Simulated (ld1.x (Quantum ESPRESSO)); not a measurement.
## Building the ultrasoft potential for Pa (PBE, scalar-relativistic).

Input for ld1.x (Quantum ESPRESSO) 7.5:

```
&input
   title='Pa', zed=91., rel=1, dft='PBE', iswitch=3,
   config='[Rn] 5f2 6d1 7s0 7p0',
   nld=4, rlderiv=4.60, eminld=-6.0, emaxld=5.0, deld=0.02
 /
 &inputp
   pseudotype=3, tm=.true., lloc=-1, rcloc=3.75,
   nlcc=.true., rcore=0.85,
   which_augfun='PSQ', rmatch_augfun_nc=.true.,
   file_pseudopw='Pa.UPF', file_wfcaegen='ae.wfc', file_wfcncgen='nc.wfc', file_beta='beta', file_chi='chi', file_wfcusgen='us.wfc'
 /
8
6S  1  0   2.00   0.00  2.05  2.70  0.0
7S  2  0   0.00   0.00  2.05  2.70  0.0
6P  2  1   6.00   0.00  2.80  3.20  0.0
7P  3  1   0.00   0.00  2.80  3.20  0.0
6D  3  2   1.00   0.00  3.60  4.25  0.0
6D  3  2   0.00   0.55  3.60  4.25  0.0
5F  4  3   2.00   0.00  1.35  1.45  0.0
5F  4  3   0.00   3.15  1.35  1.45  0.0
 &test
   configts(1)='5f2 6s2 6p6 6d1 7s0 7p0'
 /
```

Command:

```bash
ld1.x < Pa.in > Pa.out
```

The program printed (shortened: banner, matrices, multipoles, cross overlaps and the repeated all-electron block are left out):

```
Program LD1 v.7.5
     --------------------------- All-electron run ----------------------------

     Pa
     scalar relativistic calculation

     atomic number is 91.00
     dft =PBE   lsd =0 sic =0 latt =0  beta=0.20 tr2=1.0E-14
     Exchange-correlation= PBE
                           (   1   4   3   4   0   0   0)
     mesh =1291 r(mesh) = 100.90107 a.u. xmin = -7.00 dx = 0.01250
     1 Ry =  13.60569312 eV, c = 137.03599908

     n l     nl                  e(Ry)          e(Ha)          e(eV)
     1 0     1S 1( 2.00)     -8310.3188     -4155.1594   -113067.6471
     2 0     2S 1( 2.00)     -1548.0549      -774.0274    -21062.3599
     2 1     2P 1( 6.00)     -1290.1621      -645.0811    -17553.5500
     3 0     3S 1( 2.00)      -390.0381      -195.0191     -5306.7389
     3 1     3P 1( 6.00)      -318.2835      -159.1417     -4330.4670
     4 0     4S 1( 2.00)       -99.3443       -49.6721     -1351.6475
     4 1     4P 1( 6.00)       -75.9078       -37.9539     -1032.7776
     3 2     3D 1(10.00)      -255.1989      -127.5995     -3472.1583
     5 0     5S 1( 2.00)       -22.6001       -11.3001      -307.4906
     5 1     5P 1( 6.00)       -15.4169        -7.7085      -209.7578
     4 2     4D 1(10.00)       -52.0282       -26.0141      -707.8800
     6 0     6S 1( 2.00)        -4.3023        -2.1511       -58.5355
     5 2     5D 1(10.00)        -7.7868        -3.8934      -105.9444
     4 3     4F 1(14.00)       -26.5865       -13.2933      -361.7279
     6 1     6P 1( 6.00)        -2.5869        -1.2934       -35.1961
     5 3     5F 1( 2.00)        -1.1080        -0.5540       -15.0750
     6 2     6D 1( 1.00)        -1.0289        -0.5144       -13.9985
     7 0     7S 1( 0.00)        -1.0750        -0.5375       -14.6268
     7 1     7P 1( 0.00)        -0.7343        -0.3671        -9.9905

     final scf error:  3.3E-15 reached in  29 iterations

     Etot =  -54410.479230 Ry,  -27205.239615 Ha, -740292.283081 eV

     Ekin =   63785.417804 Ry,   31892.708902 Ha,  867844.820363 eV
     Encl = -137478.527155 Ry,  -68739.263578 Ha,-1870490.651479 eV
     Eh   =   20207.376964 Ry,   10103.688482 Ha,  274935.369788 eV
     Exc  =    -924.746842 Ry,    -462.373421 Ha,  -12581.821753 eV

     normalization and overlap integrals

     s(1S/1S) =  1.000000  <r> =   0.0139  <r2> =    0.0003  r(max) =   0.0082
     s(2S/2S) =  1.000000  <r> =   0.0582  <r2> =    0.0040  r(max) =   0.0492
     s(2P/2P) =  1.000000  <r> =   0.0541  <r2> =    0.0036  r(max) =   0.0419
     s(3S/3S) =  1.000000  <r> =   0.1502  <r2> =    0.0258  r(max) =   0.1390
     s(3P/3P) =  1.000000  <r> =   0.1543  <r2> =    0.0276  r(max) =   0.1407
     s(4S/4S) =  1.000000  <r> =   0.3258  <r2> =    0.1197  r(max) =   0.3093
     s(4P/4P) =  1.000000  <r> =   0.3506  <r2> =    0.1395  r(max) =   0.3293
     s(3D/3D) =  1.000000  <r> =   0.1403  <r2> =    0.0230  r(max) =   0.1152
     s(5S/5S) =  1.000000  <r> =   0.6818  <r2> =    0.5194  r(max) =   0.6467
     s(5P/5P) =  1.000000  <r> =   0.7680  <r2> =    0.6617  r(max) =   0.7147
     s(4D/4D) =  1.000000  <r> =   0.3642  <r2> =    0.1526  r(max) =   0.3334
     s(6S/6S) =  1.000000  <r> =   1.5082  <r2> =    2.5388  r(max) =   1.3863
     s(5D/5D) =  1.000000  <r> =   0.9067  <r2> =    0.9338  r(max) =   0.8201
     s(4F/4F) =  1.000000  <r> =   0.3622  <r2> =    0.1539  r(max) =   0.2906
     s(6P/6P) =  1.000000  <r> =   1.8487  <r2> =    3.8347  r(max) =   1.6514
     s(5F/5F) =  1.000000  <r> =   1.5400  <r2> =    2.9344  r(max) =   1.1070
     s(6D/6D) =  1.000000  <r> =   2.8038  <r2> =    8.9878  r(max) =   2.3435
     s(7S/7S) =  1.000000  <r> =   3.5937  <r2> =   14.3670  r(max) =   3.2843
     s(7P/7P) =  1.000000  <r> =   4.5595  <r2> =   23.0978  r(max) =   4.1647

     ------------------------ End of All-electron run ------------------------

     --------------------- Generating US pseudopotential ---------------------

      Generating local potential from pseudized AE potential:
      Matching radius rcloc =   3.7500

      Local pseudo, rcloc= 3.722 Estimated cut-off energy=     4.50 Ry

      Computing core charge for nlcc:

       r > 0.85 : true rho core
       r < 0.85 : rho core = a sin(br)/r    a=  50.27  b=   2.85

      Integrated core pseudo-charge :  23.51
      Wfc-us  6S rcutus= 2.689  Estimated cut-off energy=     7.97 Ry
      Wfc-us  7S rcutus= 2.689  Estimated cut-off energy=    16.26 Ry
      Wfc-us  6P rcutus= 3.203  Estimated cut-off energy=     8.59 Ry
      Wfc-us  7P rcutus= 3.203  Estimated cut-off energy=    16.12 Ry
      Wfc-us  6D rcutus= 4.217  Estimated cut-off energy=     6.78 Ry
      Wfc-us  6D rcutus= 4.217  Estimated cut-off energy=     6.57 Ry
      Wfc-us  5F rcutus= 1.439  Estimated cut-off energy=    74.89 Ry
      Wfc-us  5F rcutus= 1.439  Estimated cut-off energy=   109.06 Ry

     Q pseudized with Bessel functions
     Expected ecutrho=     333.4962 due to l1=  3   l2=  3

     ------------------- End of pseudopotential generation -------------------

     Computing logarithmic derivative in   4.57410
     Computing logarithmic derivative in   4.57410
     Computing the partial wave expansion
     R is outside the sphere for l=    0 j= 0.00
     R is outside the sphere for l=    0 j= 0.00
     R is outside the sphere for l=    1 j= 0.00
     R is outside the sphere for l=    1 j= 0.00
     R is outside the sphere for l=    2 j= 0.00
     R is outside the sphere for l=    2 j= 0.00
     R is outside the sphere for l=    3 j= 0.00
     R is outside the sphere for l=    3 j= 0.00

     ---------------------- Testing the pseudopotential ----------------------

     Pa
     scalar relativistic calculation

     atomic number is 91.00   valence charge is 13.00
     dft =PBE   lsd =0 sic =0 latt =0  beta=0.20 tr2=1.0E-14
     mesh =1291 r(mesh) = 100.90107 xmin = -7.00 dx = 0.01250

     n l     nl             e AE (Ry)        e PS (Ry)    De AE-PS (Ry)
     4 3     5F   1( 2.00)       -1.10799       -1.10799        0.00000
     1 0     6S   1( 2.00)       -4.30228       -4.30228        0.00000
     2 1     6P   1( 6.00)       -2.58686       -2.58686       -0.00000
     3 2     6D   1( 1.00)       -1.02887       -1.02887        0.00000
     2 0     7S   1( 0.00)       -1.07505       -1.07505        0.00000
     3 1     7P   1( 0.00)       -0.73429       -0.73429        0.00000

     eps = 7.5E-16  iter =  3

     Etot =  -54410.479230 Ry,  -27205.239615 Ha, -740292.283081 eV
     Etotps =  -143.833468 Ry,     -71.916734 Ha,   -1956.954023 eV

     Ekin =      27.455617 Ry,      13.727808 Ha,     373.552696 eV
     Encl =     -63.431665 Ry,     -31.715832 Ha,    -863.031766 eV
     Ehrt =      59.271947 Ry,      29.635973 Ha,     806.435921 eV
     Ecxc =     -72.532614 Ry,     -36.266307 Ha,    -986.856490 eV
     (Ecc =     -59.269839 Ry,     -29.634920 Ha,    -806.407243 eV)
     Epseu=     -94.596753 Ry,     -47.298376 Ha,   -1287.054385 eV

     ---------------------- End of pseudopotential test ----------------------
```

Generation and configuration tests took about 1.3 s on one core of a shared server CPU.

Transferability test of the new file with ld1.x, input:

```
&input
   title='Pa', zed=91., rel=1, dft='PBE', iswitch=2,
   config='[Rn] 5f2 6d1 7s0 7p0'
 /
 &test
   file_pseudo='Pa.UPF', nconf=8,
   configts(1)='5f2 6s2 6p6 6d1 7s0 7p0',
   configts(2)='5f2 6s2 6p6 6d1 7s2 7p0',
   configts(3)='5f2 6s2 6p6 6d1 7s1 7p0',
   configts(4)='5f2 6s2 6p6 6d0 7s0 7p0',
   configts(5)='5f1 6s2 6p6 6d2 7s2 7p0',
   configts(6)='5f2 6s2 6p6 6d1 7s0 7p2',
   configts(7)='5f3 6s2 6p6 6d1 7s0 7p0',
   configts(8)='5f2 6s2 6p6 6d0 7s2 7p0'
 /
```

```bash
ld1.x < Pa.test.in > Pa.test.out
```

Pseudopotential blocks of its output, shortened (energy terms left out):

```
     ---------------------- Testing the pseudopotential ----------------------

     n l     nl             e AE (Ry)        e PS (Ry)    De AE-PS (Ry)
     4 3     5F   1( 2.00)       -1.10799       -1.10799        0.00000
     1 0     6S   1( 2.00)       -4.30228       -4.30228        0.00000
     2 1     6P   1( 6.00)       -2.58686       -2.58686       -0.00000
     3 2     6D   1( 1.00)       -1.02887       -1.02887        0.00000
     2 0     7S   1( 0.00)       -1.07505       -1.07505        0.00000
     3 1     7P   1( 0.00)       -0.73429       -0.73429        0.00000

     eps = 7.8E-16  iter =  3

     Etot =  -54410.479229 Ry,  -27205.239614 Ha, -740292.283059 eV
     Etotps =  -143.833468 Ry,     -71.916734 Ha,   -1956.954023 eV

     ---------------------- End of pseudopotential test ----------------------
```

The test run then stopped with an error in chargeps: “negative rho”.
